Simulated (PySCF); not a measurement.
Molfile (atoms numbered from 1):
```
C4H6FGa
     RDKit          3D

 12 12  0  0  0  0  0  0  0  0999 V2000
   -3.0964    1.1819   -0.6694 F   0  0  0  0  0  0  0  0  0  0  0  0
   -1.4539    0.6585   -0.3398 Ga  0  0  0  0  0  3  0  0  0  0  0  0
    0.2336    1.6007   -0.3491 C   0  0  0  0  0  0  0  0  0  0  0  0
    1.1363    0.6633   -0.0010 C   0  0  0  0  0  0  0  0  0  0  0  0
    0.7691   -0.7765    0.3062 C   0  0  0  0  0  0  0  0  0  0  0  0
   -0.7228   -1.1061    0.1357 C   0  0  0  0  0  0  0  0  0  0  0  0
    0.5370    2.6290   -0.5539 H   0  0  0  0  0  0  0  0  0  0  0  0
    2.2062    0.9030    0.0850 H   0  0  0  0  0  0  0  0  0  0  0  0
    1.1025   -0.9893    1.3380 H   0  0  0  0  0  0  0  0  0  0  0  0
    1.3983   -1.4283   -0.3260 H   0  0  0  0  0  0  0  0  0  0  0  0
   -1.1706   -1.5379    1.0418 H   0  0  0  0  0  0  0  0  0  0  0  0
   -0.8978   -1.8257   -0.6789 H   0  0  0  0  0  0  0  0  0  0  0  0
  1  2  1  0
  2  3  1  0
  3  4  2  0
  4  5  1  0
  5  6  1  0
  6  2  1  0
  3  7  1  0
  4  8  1  0
  5  9  1  0
  5 10  1  0
  6 11  1  0
  6 12  1  0
M  END
```

Geometry: PBE0-D3(BJ)/def2-SVP; GIAO absolute shieldings from PySCF 2.14.0 with density-fitted response routines, gas phase, non-relativistic, averaged over equivalent atoms.

At PBE0/pcSseg-1 (156 basis functions, 23 s wall time on 1 thread of an Arm Neoverse V1, shared host):
```
  atoms  σ (ppm)
     F1    317.4
    Ga2   1267.8
     C4      7.1
     C3     49.0
     C5    153.0
     C6    185.8
     H8    23.12
     H7    24.73
 H9/H10    28.72
H11/H12    30.98
```

Q: Estimate the result of repeating the calculation with LDA/pcSseg-1.

A: 
```json
{"atoms": "F1", "σ at LDA/pcSseg-1": "262.8", "change": "-54.6"}
{"atoms": "Ga2", "σ at LDA/pcSseg-1": "1128.9", "change": "-138.9"}
{"atoms": "C4", "σ at LDA/pcSseg-1": "-1.1", "change": "-8.2"}
{"atoms": "C3", "σ at LDA/pcSseg-1": "38.8", "change": "-10.2"}
{"atoms": "C5", "σ at LDA/pcSseg-1": "146.7", "change": "-6.3"}
{"atoms": "C6", "σ at LDA/pcSseg-1": "178.9", "change": "-6.9"}
{"atoms": "H8", "σ at LDA/pcSseg-1": "22.50", "change": "-0.62"}
{"atoms": "H7", "σ at LDA/pcSseg-1": "24.11", "change": "-0.62"}
{"atoms": "H9/H10", "σ at LDA/pcSseg-1": "28.10", "change": "-0.62"}
{"atoms": "H11/H12", "σ at LDA/pcSseg-1": "30.40", "change": "-0.58"}
```

The largest change is at Ga2 (Ga bonded to 2 C, F, in a 5-membered ring). Cost: 156 basis functions, 23 s wall time on 1 thread of an Arm Neoverse V1, shared host. The order of the carbon signals is the same at both levels.

Relativistic effects, spin–orbit coupling among them, are left out; they matter for Ga and for the light atoms bonded to it.
